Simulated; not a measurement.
Isolated molecules relaxed with PBE0-D4/def2-TZVP; ΔE leaves out vibrations. CCSD(T)/CBS is the MP2 limit (def2-TZVPP, def2-QZVPP) plus CCSD(T) − MP2 in def2-TZVPP, frozen cores. This one scheme is used for every species, atoms too. For atomizations the MP2-based limit and the directly extrapolated one differ by several kJ/mol either way, and by 10 to 25 for some Ge, Se and Sn compounds, so smaller differences from it don't rank the levels. Functionals use def2-TZVPP. B3LYP here is the variant with VWN-RPA as its local correlation; programs differ in this. HSE06 is defined as in plane-wave codes. Open shells (•) are unrestricted, without spin–orbit coupling. Spin–orbit coupling would lower the free atoms: a little for C, Cl, Si.

Consider the atomization: `Cl[Si]1(Cl)CC1` → 2 C• + 2 Cl• + 4 H• + Si•.

`Cl[Si]1(Cl)CC1`:

Cartesian coordinates in Å:
```
Cl -2.019 0.916 1.587
Si -0.977 0.207 -0.006
Cl -2.198 -0.021 -1.614
C 0.776 0.613 -0.222
C 0.458 -0.875 0.230
H 1.195 0.717 -1.219
H 1.291 1.223 0.513
H 0.786 -1.137 1.231
H 0.689 -1.643 -0.500
```

```
             level  ΔE (kJ/mol)  difference from CCSD(T)/CBS
       LDA (SPW92)       3805.3                        479.1
            PBE-D4       3400.0                         73.8
         revPBE-D4       3320.0                         -6.2
           BLYP-D4       3282.9                        -43.3
         r2SCAN-D4       3356.5                         30.3
            B97M-V       3366.8                         40.6
           PBE0-D4       3358.7                         32.5
          B3LYP-D4       3302.2                        -24.0
        r2SCANh-D4       3339.3                         13.1
        r2SCAN0-D4       3314.9                        -11.3
          HSE06-D4       3361.0                         34.8
          BHLYP-D4       3227.5                        -98.7
      CAM-B3LYP-D4       3314.5                        -11.7
           ωB97X-V       3344.7                         18.5
           ωB97M-V       3348.7                         22.5
            B2PLYP       3275.6                        -50.6
          PBE-QIDH       3338.7                         12.5
            revPBE       3250.5                        -75.7
            r2SCAN       3350.5                         24.3
              PBE0       3337.4                         11.2
             B3LYP       3261.3                        -64.9
           r2SCANh       3332.9                          6.7
           r2SCAN0       3307.7                        -18.5
             HSE06       3341.0                         14.8
             BHLYP       3194.4                       -131.8
         CAM-B3LYP       3292.5                        -33.7
           LC-ωPBE       3321.3                         -4.9
      MP2/def2-SVP       3169.9                       -156.3
     CCSD/def2-SVP       3070.3                       -255.9
  CCSD(T)/def2-SVP       3108.8                       -217.4
     HF/def2-TZVPP       2463.3                       -862.9
    MP2/def2-TZVPP       3314.9                        -11.3
SCS-MP2/def2-TZVPP       3270.9                        -55.3
CCSD(T)/def2-TZVPP       3232.1                        -94.1
     HF/def2-QZVPP       2467.8                       -858.4
    MP2/def2-QZVPP       3370.5                         44.3
SCS-MP2/def2-QZVPP       3331.9                          5.7
      HF/CBS(def2)       2468.5                       -857.7
     MP2/CBS(def2)       3409.1                         82.9
    CCSD/CBS(def2)       3269.7                        -56.5
       CCSD(T)/CBS       3326.2                            0
```

Largest T1 diagnostic among the species: 0.012.

At CCSD(T), def2-SVP lies −217.4 kJ/mol from the extrapolated value and def2-TZVPP −94.2 kJ/mol: correlation converges slowly with the basis, and small sets miss more of it in the bonded molecule than in its fragments. From PBE to PBE0 (25 % exact exchange), in def2-TZVPP and without D4, ΔE moves by −37.6 kJ/mol: exact exchange takes away binding that semilocal exchange gives to molecules. In def2-TZVPP, CCSD(T) changes the Hartree–Fock value by +768.7 kJ/mol (the triples alone add +56.6 kJ/mol) and MP2 changes it by +851.6 kJ/mol; breaking electron pairs costs correlation energy, which Hartree–Fock lacks.

Wall-clock times of runs on species here (9 atoms): BLYP-D4/def2-TZVPP single point, 2.3 s; CCSD(T)/def2-SVP single point, 3.9 s; CAM-B3LYP-D4/def2-TZVPP single point, 4.7 s; r2SCANh-D4/def2-TZVPP single point, 7 s; wB97M-V/def2-TZVPP single point, 15 s; PBE0-D4/def2-TZVP vibrational analysis, 2.7 min. They ran on 4 threads of Arm Neoverse V1. The hosts were shared with other jobs. The program was a development build.
